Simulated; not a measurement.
Reactions of FGeH2I, SMILES `[F][GeH2][I]`.

Calculated with an electronic-structure code (gas phase, PBE0-D4/def2-TZVP geometries, no zero-point term in ΔE). CBS: MP2 limit from def2 TZ/QZ plus the TZ coupled-cluster correction, frozen cores. This one scheme is used for every species, atoms too. No spin–orbit coupling; open shells (•) take unrestricted orbitals. Elements past krypton have def2 core potentials. Bonds to Br, Ge, I are less sure, by a few kJ/mol each and by 10 to 20 or more in all where they break to atoms, as the def2 sets lack core-valence functions. Scalar relativity is left out up to krypton.

Order these by ΔE at CCSD(T)/CBS, lowest first. (Estimate.)
A. `[F][GeH2][I]` + CH₄ → `[CH3][GeH2][I]` + H–F
B. `[F][GeH2][I]` + H–F → `[F][GeH2][F]` + HI
C. `[F][GeH2][I]` + HI → `[I][GeH2][I]` + H–F
D. `[F][GeH2][I]` + HBr → `[F][GeH2][Br]` + HI
E. `[F][GeH2][I]` + `F[C](F)F`• → `[F][GeH][I]`• + trifluoromethane
F. `[F][GeH2][I]` + HCl → `[Cl][GeH2][I]` + H–F
G. `[F][GeH2][I]` → `[F][GeH][I]`• + H•

E (-108.6 kJ/mol), C (-34.3 kJ/mol), F (-18.5 kJ/mol), D (+1.4 kJ/mol), B (+19.6 kJ/mol), A (+57.9 kJ/mol), G (+370.3 kJ/mol).

Largest T1 diagnostic: 0.014, for `F[C](F)F`•.

Wall times of runs on species here (2 to 8 atoms): PBE0-D4/def2-TZVP relaxation (14 runs), 0.65 to 76 s each; PBE0-D4/def2-TZVP vibrational analysis (14 runs), 1.2 s to 1.7 min each. They ran on 2 to 4 threads of various AMD EPYC, Arm Neoverse and Intel Xeon processors (where recorded). Some hosts were shared, so the times are rough. The program was a development build.
